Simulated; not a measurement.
`O/C=N/BF` → B• + C• + F• + 3 H• + N• + O•  (atomization)

Gas-phase electronic energies from the program, PBE0-D4/def2-TZVP geometries. CCSD(T)/CBS is the MP2 limit (def2-TZVPP, def2-QZVPP) plus CCSD(T) − MP2 in def2-TZVPP, frozen cores. This one scheme is used for every species, atoms too. DFT in def2-TZVPP. B3LYP here is the variant with VWN-RPA as its local correlation; programs differ in this. HSE06 is defined as in plane-wave codes. No spin–orbit coupling; open shells (•) take unrestricted orbitals. Spin–orbit coupling would lower the free atoms: a little for B, C, F, O. One conformer a species, not always the lowest.

| level | ΔE (kJ/mol) | difference from CCSD(T)/CBS |
| --- | --- | --- |
| PBE-D4 | 3530.0 | 154.0 |
| revPBE-D4 | 3413.1 | 37.1 |
| r2SCAN0-D4 | 3318.9 | -57.1 |
| BLYP | 3419.6 | 43.6 |
| r2SCAN | 3409.2 | 33.2 |
| PBE0 | 3402.2 | 26.2 |
| B3LYP | 3390.5 | 14.5 |
| r2SCANh | 3370.9 | -5.1 |
| r2SCAN0 | 3315.7 | -60.3 |
| HSE06 | 3406.9 | 30.9 |
| CAM-B3LYP | 3419.0 | 43.0 |
| HF/def2-SVP | 2413.0 | -963.0 |
| SCS-MP2/def2-TZVPP | 3353.2 | -22.8 |
| CCSD/def2-TZVPP | 3212.2 | -163.8 |
| CCSD(T)/def2-TZVPP | 3278.9 | -97.1 |
| CCSD/CBS(def2) | 3309.3 | -66.7 |
| CCSD(T)/CBS | 3376.0 | 0 |

Largest T1 diagnostic among the species: 0.015.

In def2-TZVPP, CCSD(T) changes the Hartree–Fock value by +908.0 kJ/mol (the triples alone add +66.7 kJ/mol) and MP2 changes it by +1026.6 kJ/mol; breaking electron pairs costs correlation energy, which Hartree–Fock lacks. At CCSD(T), def2-SVP lies −167.1 kJ/mol from the extrapolated value and def2-TZVPP −97.1 kJ/mol: correlation converges slowly with the basis, and small sets miss more of it in the bonded molecule than in its fragments. Leaving LDA and LC-ωPBE aside and taking each functional with its dispersion term where it has one, the values, not all of them listed here, spread over 279.7 kJ/mol, from BHLYP-D4 to PBE-D4. LDA lies +476.9 kJ/mol from PBE without D4, its usual overbinding.

For atomizations the MP2-based limit and the directly extrapolated one differ by several kJ/mol either way, and by 10 to 25 for some Ge, Se and Sn compounds, so smaller differences from it don't rank the levels.

Wall times of runs on species here (8 atoms): revPBE-D4/def2-TZVPP single point, 1.6 s; PBE0-D4/def2-TZVPP single point, 1.9 s; BHLYP-D4/def2-TZVPP single point, 2.3 s; r2SCAN0-D4/def2-TZVPP single point, 3.8 s; PBE0-D4/def2-TZVP relaxation, 30 s; PBE0-D4/def2-TZVP vibrational analysis, 85 s. They ran on 2 threads of Arm Neoverse V2. The hosts were shared, and the program was a development build.
